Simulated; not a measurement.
The numbers below are computed, except where a source is named.
Question: Ionisation of Rn78+, [He] 2s2 2p4, to Rn79+, [He] 2s2 2p3, under several functionals. Dirac Kohn-Sham, spin-unpolarised, spherical densities, finite nucleus; open shells fill j = l - 1/2 first; a radial shooting solver on a logarithmic mesh with Libxc functionals. Known Delta-SCF values: XLYP 22619 eV. What does LDA (Slater exchange, Perdew-Wang correlation) give, and what is its highest occupied eigenvalue?

Answer: 22608 eV by Delta-SCF; the 2p3/2 eigenvalue is -22409 eV. NIST: 22600 eV (theoretical).

Beside tabulated values, note that spin-unpolarised runs miss the spin-polarisation part of the exchange energy of open shells.

Cost: 8 timed runs behind this needed 0.03 to 0.04 s of wall time each (median 0.04 s), on one thread (processor not recorded).
